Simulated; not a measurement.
**Reading a saddle point**

A first-order saddle point of C₂H₉ClSi, closed shell, PBE0-D4/def2-TZVP, with one imaginary mode of 695i cm⁻¹:

Si1  (0.185, 0.070, -0.470)
Cl2  (1.550, 2.215, -0.797)
C3  (-1.116, 1.091, 0.363)
C4  (-0.011, -1.716, 0.076)
H5  (0.301, 0.009, -1.941)
H6  (1.777, 0.744, 0.139)
H7  (1.643, -0.050, 0.484)
H8  (-0.734, 1.478, 1.311)
H9  (-2.001, 0.482, 0.571)
H10  (-1.382, 1.947, -0.256)
H11  (-0.092, -1.818, 1.161)
H12  (-0.932, -2.109, -0.370)
H13  (0.813, -2.343, -0.271)
(Å)

Program: an electronic-structure code. Basis: def2-TZVPP and def2-QZVPP. Cores are frozen in the correlated methods. Extrapolation: Hartree–Fock as exp(−7.88 √X), correlation as X^−2.97.

Task: Which contacts change along the imaginary mode, and what lies on either side? (A judgement: the text doesn't fix the answer.)

Result: By the calculation: The step is C₂H₇ClSi (C[SiH](C)Cl) + H₂ → C₂H₈Si (C[SiH2]C) + HCl, with the molecules in contact on both sides. Shortening one way: Si1–H7, Cl2–H6; lengthening the same way: Si1–Cl2, H6–H7.
```json
{"pair": "Si1–H7", "one side (Å)": "4.13", "saddle (Å)": "1.75", "other side (Å)": "1.50"}
{"pair": "Cl2–H6", "one side (Å)": "3.14", "saddle (Å)": "1.76", "other side (Å)": "1.29"}
{"pair": "Si1–Cl2", "one side (Å)": "2.07", "saddle (Å)": "2.56", "other side (Å)": "4.09"}
{"pair": "H6–H7", "one side (Å)": "0.75", "saddle (Å)": "0.88", "other side (Å)": "1.82"}
```

Task: Which side is lower, and how far does the saddle lie above each? (Judge from chemistry; the value comes from the calculation.)

Result: The calculation gives: The side with Si1–Cl2, H6–H7 short is lower by 20.47 kcal/mol; the saddle lies 56.32 kcal/mol above it and 35.85 kcal/mol above the other (CCSD(T) at an estimated basis limit (MP2 extrapolated from triple and quadruple zeta, plus CCSD(T) − MP2 in triple zeta); electronic energies).

No T1 diagnostic of these runs exceeds 0.011.

For scale, one of the runs: CCSD(T)/def2-TZVPP, 272 basis functions, launched by `dft run in.yaml --threads 8 --pin off --events-out ev --progress --plain --max-ram 19148MiB`. The run took 68 s on 8 CPU threads of an AMD EPYC 7R43 (shared host), with 6.9 GiB of host memory at its peak.
